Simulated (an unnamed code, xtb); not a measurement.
## Group exchange: C3H8 + HOI → C3H7I + H2O

Species: C3H8 `CCC`, singlet; HOI (hypoiodous acid) `OI`, singlet; C3H7I (1-iodopropane) `CCCI`, singlet; H2O (water) `O`, singlet. The partners trade H for I: C–H and O–I bonds give way to C–I and O–H.

Shapes, held fixed at every level: PBE0-D4/def2-TZVP. Flexible molecules stand in one conformer, not always the lowest. Programs: unnamed code, xtb 6.7.1. Electronic energies: no zero-point or thermal term.

```tsv
level	kind	ΔE (kJ/mol)	less CCSD(T)/def2-TZVPP	core time (sum over the molecules)
GFN0-xTB	semi-empirical	-36.0	+79.0	–
HF/def2-TZVPP	Hartree–Fock	-109.2	+5.8	–
r2SCAN-D4/def2-TZVPP	meta-GGA	-104.9	+10.1	26 s
B3LYP-D4/def2-TZVPP	global hybrid	-99.6	+15.4	22 s
PBE0-D4/def2-TZVPP	global hybrid	-110.4	+4.6	15 s
B2PLYP/def2-TZVPP	double hybrid	-102.5	+12.5	29 s
CCSD/def2-TZVPP	coupled cluster or CI	-114.6	+0.4	–
CCSD(T)/def2-TZVPP	coupled cluster or CI	-115.0	0.0	7.7 min
```

The highest level, CCSD(T)/def2-TZVPP, gives ΔE = -115.0 kJ/mol; the levels span -115.0 to -36.0. GFN0-xTB strays far from the other rows. The column of differences is taken from that level and isn't an error. No measured value is set beside it here. For atoms past krypton def2 sets carry core potentials with scalar relativity. Correlated rows may include outer-core shells of I, which these sets cover unevenly. Core time is wall time times threads, on shared x86 and Arm servers, and rough.

Hardware: 38 timed runs behind this, on 1 to 4 threads of various AMD EPYC, Arm Neoverse and Intel Xeon processors (where recorded). Some hosts were shared with other jobs. The unnamed code was a development build.
